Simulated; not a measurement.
# Correcting a cheap level on N-containing molecules

The atomisation enthalpy at 298 K in kJ/mol of 8 N-containing molecules: x at HF/def2-SVP, y from tabulated heats of molecules and atoms (CRC Handbook of Chemistry and Physics). Shapes, held fixed at every level: PBE0-D4/def2-TZVP. Flexible molecules stand in one conformer, not always the lowest. Computed values hold a harmonic thermal term (PBE0-D4/def2-TZVP) and the atoms' spin-orbit lowering. Programs: an electronic-structure code.

| molecule | x (kJ/mol) | y (kJ/mol) |
| --- | --- | --- |
| CH6N2 (methylhydrazine) | 1879 | 2875 |
| C2H5NO (acetamide) | 2420 | ? |
| C5H7N (2-methyl-1H-pyrrole) | 4014 | 5509 |
| C4H9NO (dimethylacetamide) | 4163 | 5779 |
| C4H9NO (isobutyramide) | 4210 | 5834 |
| C4H11N (isobutylamine) | 4306 | 5837 |
| C5H9N (valeronitrile) | 4427 | 6008 |
| C6H8N2 (adiponitrile) | 4886 | 6841 |

Problem. Fit y = c + s·x to the known rows and predict y for C2H5NO.

Solution. 
1. Means of the 7 rows: x = 3983.57, y = 5526.1.
2. Σ(Δx)² = 5628578, Σ(Δx·Δy) = 7194538, so the slope is 7194538/5628578 = 1.2782.
3. Intercept: 5526.1 − (1.2782) × 3983.57 = 434.3. The largest residual of the fit is 161.
4. C2H5NO: 434.3 + 1.2782 × 2420 = 3528 kJ/mol.

The tabulated heats give 3484 kJ/mol, so the prediction is off by +44 kJ/mol, within the largest residual. Uncorrected, HF/def2-SVP misses it by -1064 kJ/mol, and the other rows by 1543 on average. The line removes about 100 % of this miss. Left out in turn, the other rows are missed by 160 kJ/mol on average.

Timing: 16 timed runs behind this (inputs of 9 to 16 atoms) needed 1.5 s to 5.4 min of wall time each (median 32 s), on 2 to 4 threads of various AMD EPYC, Arm Neoverse and Intel Xeon processors (where recorded), plus one NVIDIA H100 GPU for 8 of the runs. Launch command of the longest: `dft run in.yaml --threads 2 --pin off --events-out ev --progress --plain --max-ram 32768MiB --backend cuda --devices 0, --max-vram 18GiB`. Some hosts and some GPUs were shared, and the program was a development build.
